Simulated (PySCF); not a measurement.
Constitutional and geometric isomers with formula H8OSi3. Isolated molecules, 0 K electronic values unless said otherwise. One relaxed conformer stands for each flexible species; it need not be the lowest. Strings in code marks are SMILES.

The HOMO from two functionals at the same geometries (PBE0-D3(BJ)/def2-TZVP), both in PySCF: PBE-D3(BJ)/def2-TZVP and B3LYP-D3(BJ)/def2-TZVP. B3LYP has the VWN-RPA correlation part, as in Gaussian. 

```
species                                                                 PBE-D3(BJ)/def2-TZVP (eV)
----------------------------------------------------------------------  -------------------------
`O[SiH]([SiH3])[SiH3]` (H–O–Si–Si torsion 57°)                                              -6.50
`[SiH3]O[SiH2][SiH3]` (Si–O–Si–Si torsion 9°)                                               -6.81
`O[SiH2][SiH2][SiH3]` (H–O–Si–Si torsion 178°, O–Si–Si–Si torsion 51°)                      -6.75
```

Task: What does B3LYP-D3(BJ)/def2-TZVP give for each?

Result: 
- `O[SiH]([SiH3])[SiH3]` (H–O–Si–Si torsion 57°): -7.43
- `[SiH3]O[SiH2][SiH3]` (Si–O–Si–Si torsion 9°): -7.80
- `O[SiH2][SiH2][SiH3]` (H–O–Si–Si torsion 178°, O–Si–Si–Si torsion 51°): -7.64
Over these rows, drawn at random from the members with no instability flagged (it was tested for open shells, ions and some series alone), PBE minus B3LYP-D3(BJ): mean +0.94 eV, from +0.89 eV to +0.99 eV.
